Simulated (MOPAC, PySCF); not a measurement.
C4H12InN, SMILES `C[N](C)[In]([CH3])[CH3]` (C–N–In–C torsion 180°), neutral singlet in the gas phase. 

Cartesian coordinates (Å):
SMILES: C[N](C)[In]([CH3])[CH3]
```xyz
18

C     -1.7543    -1.2673     0.2543
N     -1.0173    -0.0716    -0.0714
C     -1.8629     1.0118    -0.5078
In     1.0367     0.0741     0.0735
C      1.7879     2.0359    -0.5044
C      1.9655    -1.7701     0.7688
H     -1.0791    -2.0737     0.5829
H     -2.3347    -1.6556    -0.6116
H     -2.4912    -1.1008     1.0709
H     -2.4487     0.7514    -1.4170
H     -1.2690     1.9083    -0.7479
H     -2.6066     1.3057     0.2655
H      1.2740     2.8134     0.0804
H      1.5794     2.2091    -1.5711
H      2.8708     2.1149    -0.3346
H      1.7413    -2.5834     0.0622
H      1.5523    -2.0410     1.7520
H      3.0556    -1.6610     0.8554
```
Charge 0, spin multiplicity 1.

All levels are single points at this geometry (B3LYP-D3(BJ)/def2-SVP); Pople sets use spherical d functions. Orbital energies aren't observables, and empty levels follow the basis.

| level | HOMO (eV) | LUMO (eV) | gap (eV) | dipole (D) | vertical IE, Delta-SCF (eV) |
|---|---|---|---|---|---|
| PBE-D3(BJ)/def2-TZVP in PySCF | -4.41 | -1.28 | 3.14 | 0.72 | 7.26 |
| ωB97X-D3(BJ)/def2-TZVP in PySCF | -7.94 | 1.02 | 8.96 | 1.03 | 7.36 |
| B3LYP/6-31G* (LANL2DZ on In) in PySCF | -5.08 | -0.55 | 4.53 | 0.82 | 7.14 |
| BP86/6-31G* (LANL2DZ on In) in PySCF | -4.24 | -1.08 | 3.16 | 0.59 | – |
| SVWN5/6-31G* (LANL2DZ on In) in PySCF | -4.20 | -1.12 | 3.08 | 0.56 | – |
| HF/6-31G* (LANL2DZ on In) in PySCF | -8.35 | 1.93 | 10.27 | 1.36 | 5.89 |
| AM1 in MOPAC | -8.50 | -0.57 | 7.93 | 0.19 | – |
| PM6 in MOPAC | -7.62 | 1.25 | 8.87 | 0.57 | – |
| PM7 in MOPAC | -7.70 | 0.73 | 8.42 | 0.06 | – |
